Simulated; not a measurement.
B2O4H2. Charge 0, multiplicity 1. Geometry PBE0-D4/def2-SVP.

```xyz
8

B    -1.5702    1.2928   -0.5717
B     1.0627   -0.9153   -0.0133
O    -0.6496    0.6364    0.1495
O     1.1536   -0.8883    1.3178
O     0.1559   -0.1618   -0.7437
O    -2.4278    1.9188   -1.1443
H     1.7594   -1.5987   -0.7149
H     0.5160   -0.2839    1.7206
```

The structure holds one bond between oxygen atoms, so isomers without such links may lie far lower. Another isomer (singlet) lies 2.23 eV lower at PBE0-D4/def2-TZVP; other spin states weren't run for this one.

(1) Estimate the orbital energies around the gap (eV) with HF/def2-TZVP, LDA (SPW92)/def2-TZVP, PBE-D4/def2-TZVP, r2SCAN-D4/def2-TZVP, PBE0-D4/def2-TZVP.

## Answers

(1) 
```json
{"orbital": "HOMO−5", "HF/def2-TZVP": "-16.09", "LDA (SPW92)/def2-TZVP": "-10.06", "PBE-D4/def2-TZVP": "-9.86", "r2SCAN-D4/def2-TZVP": "-10.29", "PBE0-D4/def2-TZVP": "-11.58"}
{"orbital": "HOMO−4", "HF/def2-TZVP": "-16.05", "LDA (SPW92)/def2-TZVP": "-9.98", "PBE-D4/def2-TZVP": "-9.80", "r2SCAN-D4/def2-TZVP": "-10.19", "PBE0-D4/def2-TZVP": "-11.54"}
{"orbital": "HOMO−3", "HF/def2-TZVP": "-15.23", "LDA (SPW92)/def2-TZVP": "-9.44", "PBE-D4/def2-TZVP": "-9.25", "r2SCAN-D4/def2-TZVP": "-9.68", "PBE0-D4/def2-TZVP": "-11.06"}
{"orbital": "HOMO−2", "HF/def2-TZVP": "-14.96", "LDA (SPW92)/def2-TZVP": "-9.08", "PBE-D4/def2-TZVP": "-8.83", "r2SCAN-D4/def2-TZVP": "-9.19", "PBE0-D4/def2-TZVP": "-10.54"}
{"orbital": "HOMO−1", "HF/def2-TZVP": "-13.94", "LDA (SPW92)/def2-TZVP": "-9.00", "PBE-D4/def2-TZVP": "-8.75", "r2SCAN-D4/def2-TZVP": "-9.03", "PBE0-D4/def2-TZVP": "-10.25"}
{"orbital": "HOMO", "HF/def2-TZVP": "-13.61", "LDA (SPW92)/def2-TZVP": "-7.94", "PBE-D4/def2-TZVP": "-7.70", "r2SCAN-D4/def2-TZVP": "-8.07", "PBE0-D4/def2-TZVP": "-9.41"}
{"orbital": "LUMO", "HF/def2-TZVP": "2.13", "LDA (SPW92)/def2-TZVP": "-3.64", "PBE-D4/def2-TZVP": "-3.30", "r2SCAN-D4/def2-TZVP": "-3.04", "PBE0-D4/def2-TZVP": "-1.96"}
{"orbital": "LUMO+1", "HF/def2-TZVP": "2.92", "LDA (SPW92)/def2-TZVP": "-1.22", "PBE-D4/def2-TZVP": "-0.98", "r2SCAN-D4/def2-TZVP": "-0.46", "PBE0-D4/def2-TZVP": "-0.11"}
{"orbital": "LUMO+2", "HF/def2-TZVP": "3.06", "LDA (SPW92)/def2-TZVP": "-1.16", "PBE-D4/def2-TZVP": "-0.87", "r2SCAN-D4/def2-TZVP": "-0.43", "PBE0-D4/def2-TZVP": "0.10"}
{"orbital": "LUMO+3", "HF/def2-TZVP": "3.76", "LDA (SPW92)/def2-TZVP": "0.20", "PBE-D4/def2-TZVP": "0.34", "r2SCAN-D4/def2-TZVP": "1.02", "PBE0-D4/def2-TZVP": "1.22"}
{"orbital": "LUMO+4", "HF/def2-TZVP": "4.03", "LDA (SPW92)/def2-TZVP": "0.22", "PBE-D4/def2-TZVP": "0.50", "r2SCAN-D4/def2-TZVP": "1.08", "PBE0-D4/def2-TZVP": "1.50"}
{"orbital": "LUMO+5", "HF/def2-TZVP": "4.24", "LDA (SPW92)/def2-TZVP": "0.61", "PBE-D4/def2-TZVP": "0.88", "r2SCAN-D4/def2-TZVP": "1.52", "PBE0-D4/def2-TZVP": "1.89"}
```

Time and hardware: 5 timed runs behind this (inputs of 8 atoms) needed 0.85 to 2 s of wall time each (median 1.6 s), on 4 threads of Intel Xeon Platinum 8259CL. Of these: PBE-D4/def2-TZVP single point, 1.6 s; r2SCAN-D4/def2-TZVP single point, 1.9 s; PBE0-D4/def2-TZVP single point, 2 s. Launch command: `dft run in.yaml --threads 4 --pin off --events-out ev --progress --plain --max-ram 3916MiB`. The times give a sense of scale, and aren't a controlled comparison. The hosts were shared with other jobs. The program was a development build.
